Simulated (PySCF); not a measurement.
## Computed vibrations of [NoH3(H2O)]−

[NoH3(H2O)]− (singlet). PySCF 2.14.0, RKS PBE0, No Stuttgart RSC 1997 with ECP60, H def2-SVP, O def2-SVP; non-relativistic Hamiltonian with scalar-relativistic core potentials where named; density fitting; no spin-orbit coupling. Central differences of gradients.

```xyz
7

No    0.0600   -0.1053    0.1053
H     0.6406    1.9868    0.5129
H    -0.7048   -1.5529    1.5529
H     0.6406   -0.5129   -1.9868
O    -0.9640    1.5241   -1.5241
H    -0.3523    2.0375   -0.9328
H    -0.3523    0.9328   -2.0375
```

Run from Python with OMP_NUM_THREADS=2. Where DIIS fails, smearing, a level shift and second-order steps follow.
It took 2.7 min on 2 threads of Intel(R) Xeon(R) Platinum 8488C (Sapphire Rapids), with other jobs on the host.

**Question.** What are the harmonic wavenumbers and infrared intensities?

**Answer.** Modes are labelled in Cs; negative numbers are unstable modes, those under 60 cm⁻¹ near the noise; a finer grid moves soft modes by up to 10 cm⁻¹.
```
cm⁻¹  km/mol  symmetry
 184   166.7        a'
 231   247.1        a'
 241     0.0       a''
 387   248.4       a''
 445   407.6        a'
 585   835.4        a'
 726    58.3       a''
 836    43.0        a'
 880   393.4       a''
1022  1540.7        a'
1068   742.4       a''
1134    26.4        a'
1654    72.4        a'
3310   291.1        a'
3333   469.3       a''
```

**Question.** Is this a minimum?

**Answer.** Yes. Ideal gas at 298.15 K and 1 bar: S = 315.5 J/(mol K), Cp = 84.4 J/(mol K), H − H(0 K) = 16.9 kJ/mol (rigid rotor, harmonic modes, spin degeneracy alone).
